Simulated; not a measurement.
Reactions of H6OSeSi2, SMILES `O[SiH2][Se][SiH3]`.

Program: an electronic-structure code. Geometries: PBE0-D4/def2-TZVP. ΔE: electronic, gas phase. CCSD(T)/CBS adds triple-zeta CCSD(T) − MP2 to the extrapolated MP2 energy (def2 sets, frozen cores). This one scheme is used for every species, atoms too. Functionals use def2-TZVPP. Open shells (•) are unrestricted, without spin–orbit coupling. Spin–orbit coupling would lower the free atoms: a little for O, Si; clearly for Se. For Ga, Ge, Se outer-core shells are correlated without core-valence functions, so the limit isn't a true one: a few kJ/mol of doubt a bond, and 10 to 20 or more in all where bonds break to atoms. Scalar relativity is left out up to krypton. One conformer a species, not always the lowest.

| reaction | ωB97M-V (eV) | CCSD/CBS(def2) (eV) | ωB97X-V (eV) |
| --- | --- | --- | --- |
| `O[SiH2][Se][SiH3]` + `C[SeH]` → `C[Se][Se][SiH3]` + `O[SiH3]` | 0.62 | 0.62 | 0.62 |
| `O[SiH2][Se][SiH3]` + `[OH][GaH][Cl]` → `[SiH3][Se][GaH][Cl]` + `O[SiH2]O` | -0.85 | -0.89 | -0.82 |
| `O[SiH2][Se][SiH3]` + `[OH][GeH3]` → `O[SiH2][O][GeH3]` + `[SiH3][SeH]` | -0.56 | -0.59 | -0.57 |
| `O[SiH2][Se][SiH3]` → 6 H• + O• + Se• + 2 Si• | 32.71 | 32.55 | 32.94 |
| `O[SiH2][Se][SiH3]` + H₂ → `O[SiH3]` + `[SiH3][SeH]` | 0.59 | 0.56 | 0.55 |
| `O[SiH2][Se][SiH3]` + `BN` → `NB[Se][SiH3]` + `O[SiH3]` | 0.21 | 0.19 | 0.19 |
| `O[SiH2][Se][SiH3]` + `N=C=O` → `O=C=N[SiH2]O` + `[SiH3][SeH]` | -0.31 | -0.34 | -0.33 |
| `O[SiH2][Se][SiH3]` + `S[SiH2]Cl` → `O[SiH2]S[SiH2]Cl` + `[SiH3][SeH]` | -0.03 | 0.00 | -0.04 |
| `O[SiH2][Se][SiH3]` → `O[SiH2][SiH2][SeH]` | 0.81 | 0.80 | 0.75 |
| `O[SiH2][Se][SiH3]` + CH₄ → `C[Se][SiH2]O` + SiH₄ | 1.28 | 1.29 | 1.24 |

(1) Give the CCSD(T)/CBS values in the same order. (Estimate.)

Largest T1 diagnostic: 0.018, for `N=C=O`.

Answers

(1) Computed: 0.61, -0.87, -0.55, 32.96, 0.62, 0.19, -0.29, -0.01, 0.80, 1.29 eV.

Wall-clock times of runs on species here (2 to 10 atoms): PBE0-D4/def2-TZVPP single point (21 runs), 0.05 to 8.1 s each on 2 to 4 threads; PBE0-D4/def2-TZVP vibrational analysis (16 runs), 0.15 s to 3.1 min each on 2 to 4 threads, plus one NVIDIA H100 GPU for one of the runs. They ran on various AMD EPYC, Arm Neoverse and Intel Xeon processors (where recorded). Some hosts and some GPUs were shared, so the times are rough. The program was a development build.
